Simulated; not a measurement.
Species: Bh I. Configuration: [Rn] 5f14 6d5 7s2.

Calculated with a radial shooting solver on a logarithmic mesh with Libxc functionals: Dirac Kohn-Sham, exchange-only B88, spin-unpolarised, spherical densities, point nucleus; open shells fill j = l - 1/2 first.

Energy parts (hartree):
| part | energy |
|---|---|
| total | -41881.1591 |
| kinetic | 57891.6367 |
| electron-nucleus | -114285.6274 |
| Hartree | 15150.9816 |
| exchange | -638.1500 |

Orbitals (lengths in bohr, moments of r in powers of bohr):
[
 {"orbital": "1s1/2", "occ.": "2", "eigenvalue (hartree)": "-6253.894", "<r^2>": "0.0001634", "small-component weight": "1.85e-01"},
 {"orbital": "2s1/2", "occ.": "2", "eigenvalue (hartree)": "-1242.849", "<r^2>": "0.002345", "small-component weight": "4.51e-02"},
 {"orbital": "2p1/2", "occ.": "2", "eigenvalue (hartree)": "-1202.423", "<r^2>": "0.001551", "small-component weight": "4.52e-02"},
 {"orbital": "2p3/2", "occ.": "4", "eigenvalue (hartree)": "-892.9075", "<r^2>": "0.002705", "small-component weight": "3.52e-02"},
 {"orbital": "3s1/2", "occ.": "2", "eigenvalue (hartree)": "-328.1852", "<r^2>": "0.01541", "small-component weight": "1.58e-02"},
 {"orbital": "3p1/2", "occ.": "2", "eigenvalue (hartree)": "-310.1689", "<r^2>": "0.01362", "small-component weight": "1.57e-02"},
 {"orbital": "3p3/2", "occ.": "4", "eigenvalue (hartree)": "-236.0811", "<r^2>": "0.01962", "small-component weight": "1.27e-02"},
 {"orbital": "3d3/2", "occ.": "4", "eigenvalue (hartree)": "-210.0301", "<r^2>": "0.01443", "small-component weight": "1.26e-02"},
 {"orbital": "3d5/2", "occ.": "6", "eigenvalue (hartree)": "-196.7187", "<r^2>": "0.01597", "small-component weight": "1.20e-02"},
 {"orbital": "4s1/2", "occ.": "2", "eigenvalue (hartree)": "-90.97036", "<r^2>": "0.06965", "small-component weight": "6.05e-03"},
 {"orbital": "4p1/2", "occ.": "2", "eigenvalue (hartree)": "-82.58438", "<r^2>": "0.06828", "small-component weight": "5.93e-03"},
 {"orbital": "4p3/2", "occ.": "4", "eigenvalue (hartree)": "-61.87224", "<r^2>": "0.09298", "small-component weight": "4.79e-03"},
 {"orbital": "4d3/2", "occ.": "4", "eigenvalue (hartree)": "-49.38620", "<r^2>": "0.08909", "small-component weight": "4.56e-03"},
 {"orbital": "4d5/2", "occ.": "6", "eigenvalue (hartree)": "-45.90130", "<r^2>": "0.09627", "small-component weight": "4.31e-03"},
 {"orbital": "4f5/2", "occ.": "6", "eigenvalue (hartree)": "-29.46754", "<r^2>": "0.08410", "small-component weight": "3.97e-03"},
 {"orbital": "4f7/2", "occ.": "8", "eigenvalue (hartree)": "-28.46304", "<r^2>": "0.08731", "small-component weight": "3.86e-03"},
 {"orbital": "5s1/2", "occ.": "2", "eigenvalue (hartree)": "-22.24494", "<r^2>": "0.2753", "small-component weight": "2.21e-03"},
 {"orbital": "5p1/2", "occ.": "2", "eigenvalue (hartree)": "-18.66521", "<r^2>": "0.2897", "small-component weight": "2.10e-03"},
 {"orbital": "5p3/2", "occ.": "4", "eigenvalue (hartree)": "-12.96684", "<r^2>": "0.3936", "small-component weight": "1.64e-03"},
 {"orbital": "5d3/2", "occ.": "4", "eigenvalue (hartree)": "-7.91717", "<r^2>": "0.4570", "small-component weight": "1.40e-03"},
 {"orbital": "5d5/2", "occ.": "6", "eigenvalue (hartree)": "-7.09611", "<r^2>": "0.4964", "small-component weight": "1.31e-03"},
 {"orbital": "5f5/2", "occ.": "6", "eigenvalue (hartree)": "-1.31572", "<r^2>": "0.8007", "small-component weight": "8.54e-04"},
 {"orbital": "5f7/2", "occ.": "8", "eigenvalue (hartree)": "-1.16596", "<r^2>": "0.8470", "small-component weight": "8.16e-04"},
 {"orbital": "6s1/2", "occ.": "2", "eigenvalue (hartree)": "-3.51304", "<r^2>": "1.238", "small-component weight": "5.92e-04"},
 {"orbital": "6p1/2", "occ.": "2", "eigenvalue (hartree)": "-2.34569", "<r^2>": "1.480", "small-component weight": "4.95e-04"},
 {"orbital": "6p3/2", "occ.": "4", "eigenvalue (hartree)": "-1.33041", "<r^2>": "2.237", "small-component weight": "3.28e-04"},
 {"orbital": "6d3/2", "occ.": "4", "eigenvalue (hartree)": "-0.15140", "<r^2>": "5.594", "small-component weight": "1.41e-04"},
 {"orbital": "6d5/2", "occ.": "1", "eigenvalue (hartree)": "-0.09450", "<r^2>": "7.151", "small-component weight": "1.14e-04"},
 {"orbital": "7s1/2", "occ.": "2", "eigenvalue (hartree)": "-0.23336", "<r^2>": "9.858", "small-component weight": "7.05e-05"}
]

The highest occupied level is 6d5/2 at -2.572 eV. For comparison, the ionisation energy in NIST's Atomic Spectra Database is 7.7 eV (semi-empirical). In exact Kohn-Sham theory the highest level is minus the ionisation energy, but local and semilocal functionals leave it too shallow, through self-interaction and a potential that decays too fast; potentials with the right tail come closer.

Beside tabulated values, note that spin-unpolarised runs miss the spin-polarisation part of the exchange energy of open shells.

The run behind this took 0.22 s on one thread (processor not recorded).
